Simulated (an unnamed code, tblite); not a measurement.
Cost and result up the ladder for Mo(NCO)F5 (MoCNOF₅) (9 atoms). Charge 0, multiplicity 1. Geometry: PBE-D4/def2-SVP.

Cartesian coordinates in Å:
```
Mo -0.580 0.328 -0.490
N 0.780 -0.437 0.653
C 1.636 -0.925 1.380
O 2.458 -1.392 2.077
F -1.883 1.061 -1.584
F -0.713 1.813 0.607
F -0.492 -1.130 -1.626
F -1.914 -0.509 0.482
F 0.709 1.192 -1.501
```

The unnamed code on 2 threads of AMD EPYC 7R13 on a shared host and a share (18 GiB) of an NVIDIA H100 80GB HBM3. Times are rough, summed over both states, and most runs start from the orbitals of an earlier one. PBE0-D4/def2-TZVP serves as the yardstick here, not as an exact answer. The other state is a triplet.

In the def2 sets Mo takes a core potential; there is no spin–orbit coupling. The xTB rows come from tblite.

xTB has no spin-polarisation term.

```
                          level  functions  wall time  vertical triplet (eV)  difference from PBE0-D4/def2-TZVP (eV)
                       GFN1-xTB         41          –                   4.44                                    1.67
                       GFN2-xTB         41          –                   3.86                                    1.09
               PBE-D4/def2-TZVP        288       23 s                   3.13                                    0.36
            r2SCAN-D4/def2-TZVP        288       25 s                   3.01                                    0.24
PBE0-D4/def2-TZVP (with forces)        288       41 s                   2.77                                    0.00
```
